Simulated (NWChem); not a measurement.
System: GaH$_{5}$S; SMILES of its parts S.[GaH3]

Here is an NWChem input.

```
start job
memory heap 200 mb stack 900 mb global 1100 mb
geometry units angstroms noautoz
  Ga     0.001444    -0.994387    -0.000168
  H      1.382750    -1.150782     0.750863
  H     -1.348941    -1.149151     0.805219
  H     -0.029832    -1.124062    -1.577902
  S      0.007515     1.683226     0.062811
  H      0.982815     1.882937    -0.847997
  H     -0.978479     1.889474    -0.834933
end
basis spherical
  Ga library 6-31g*
  H library 6-31g*
  S library 6-31g*
end
dft
  xc xwpbe 1.00 cpbe96 1.0 hfexch 1.00
  cam 0.25 cam_alpha 0.0 cam_beta 1.0
  iterations 150
  vectors input atomic output neutral.movecs
end
task dft energy
charge 1
dft
  odft
  mult 2
  vectors input atomic output cation.movecs
end
task dft energy
```

Parts of the log:

```
             Northwest Computational Chemistry Package (NWChem) 7.3.0
             --------------------------------------------------------

 C1  symmetry detected

                             Geometry "geometry" -> ""
                             -------------------------

 Output coordinates in angstroms (scale by  1.889725989 to convert to a.u.)

  No.       Tag          Charge          X              Y              Z
 ---- ---------------- ---------- -------------- -------------- --------------
    1 Ga                  31.0000    -0.00004027    -0.92617882     0.01461146
    2 H                    1.0000     1.37476614    -1.07862884     0.77827338
    3 H                    1.0000    -1.35730126    -1.08276738     0.80799813
    4 H                    1.0000    -0.01681109    -1.05800172    -1.56316541
    5 S                   16.0000    -0.00023101     1.75152180     0.07405863
    6 H                    1.0000     0.98281619     1.95211609    -0.82818629
    7 H                    1.0000    -0.97852533     1.95447641    -0.83281310

 Effective nuclear repulsion energy (a.u.)     161.6559206223

  pbe96 is a nonlocal functional; adding pw91lda local functional.

                                 NWChem DFT Module
                                 -----------------

 Summary of "ao basis" -> "ao basis" (spherical)
 ------------------------------------------------------------------------------
       Tag                 Description            Shells   Functions and Types
 ---------------- ------------------------------  ------  ---------------------
 Ga                          6-31g*                 12       32   5s4p3d
 H                           6-31g*                  2        2   2s
 S                           6-31g*                  8       18   4s3p1d

            General Information
            -------------------
          SCF calculation type: DFT
          Wavefunction type:  closed shell.
          No. of atoms     :     7
          No. of electrons :    52
           Alpha electrons :    26
            Beta electrons :    26
          Charge           :     0
          Spin multiplicity:     1
          Use of symmetry is: off; symmetry adaption is: off
          Maximum number of iterations: 150
          AO basis - number of functions:    60
                     number of shells:    30
          Convergence on energy requested:  1.00D-06
          Convergence on density requested:  1.00D-05
          Convergence on gradient requested:  5.00D-04

              XC Information
              --------------
                     Hartree-Fock (Exact) Exchange  1.000
                     LC-wPBE(h)Exchange Functional  1.000
            Perdew 1991 LDA Correlation Functional  1.000 local
           PerdewBurkeErnz. Correlation Functional  1.000 non-local

           Range-Separation Parameters
           ---------------------------
           Alpha           :  0.00
           Beta            :  1.00
           Gamma           :  0.25
           Short-Range HF  :     F

             Grid Information
             ----------------
          Grid used for XC integration:  medium
          Radial quadrature: Mura-Knowles
          Angular quadrature: Lebedev.
          Tag              B.-S. Rad. Rad. Pts. Rad. Cut. Ang. Pts.
          ---              ---------- --------- --------- ---------
          Ga                  1.30      112          10.0       590
          H                   0.35       45          11.0       434
          S                   1.00       88          11.0       590
          Grid pruning is: on
          Number of quadrature shells:   425
          Spatial weights used:  Erf1

      Superposition of Atomic Density Guess
      -------------------------------------

 Sum of atomic energies:       -2322.89224196

      Non-variational initial energy
      ------------------------------

 Total energy =   -2323.310634
 1-e energy   =   -3557.842820
 2-e energy   =    1072.876266
 HOMO         =      -0.336609
 LUMO         =       0.032069

   convergence    iter        energy       DeltaE   RMS-Dens  Diis-err
 ---------------- ----- ----------------- --------- --------- ---------
 d= 0,ls=0.0,diis     1  -2325.2493956114 -2.49D+03  8.65D-03  2.62D-01
 d= 0,ls=0.0,diis     2  -2325.2873759061 -3.80D-02  2.20D-03  7.09D-02
 d= 0,ls=0.0,diis     3  -2325.2903484563 -2.97D-03  8.02D-04  2.17D-02
 d= 0,ls=0.0,diis     4  -2325.2913908296 -1.04D-03  2.76D-04  8.73D-04
 d= 0,ls=0.0,diis     5  -2325.2914517224 -6.09D-05  9.49D-05  1.19D-05
  Resetting Diis
 d= 0,ls=0.0,diis     6  -2325.2914542321 -2.51D-06  1.60D-05  3.09D-07
 d= 0,ls=0.0,diis     7  -2325.2914542983 -6.62D-08  4.50D-06  2.33D-08

         Total DFT energy =    -2325.291454298299
      One electron energy =    -3558.020733661382
           Coulomb energy =     1173.115430304094
    Exchange-Corr. energy =     -102.042071563317
 Nuclear repulsion energy =      161.655920622306

 Numeric. integr. density =       52.000030122926

                       DFT Final Molecular Orbital Analysis
                       ------------------------------------

 Vector   24  Occ=2.000000D+00  E=-3.899174D-01
              MO Center= -1.5D-03,  1.2D+00,  1.2D-01, r^2= 3.1D+00
   Bfn.  Coefficient  Atom+Function         Bfn.  Coefficient  Atom+Function
  ----- ------------  ---------------      ----- ------------  ---------------
    46      0.631932  5 S  py                50      0.353854  5 S  py
    42     -0.240100  5 S  py                10     -0.207840  1 Ga s
    12     -0.158896  1 Ga py                47      0.153448  5 S  pz
    51      0.093818  5 S  pz                35      0.083240  3 H  s
     6      0.082042  1 Ga s                 33      0.081903  2 H  s

[...]
```

Level: LC-wPBE (HJS exchange hole, range parameter 0.25 per bohr)/6-31G* (spherical d), vertical spin-unrestricted ions. Coordinates come from a B3LYP/6-31G* (spherical d) optimisation.
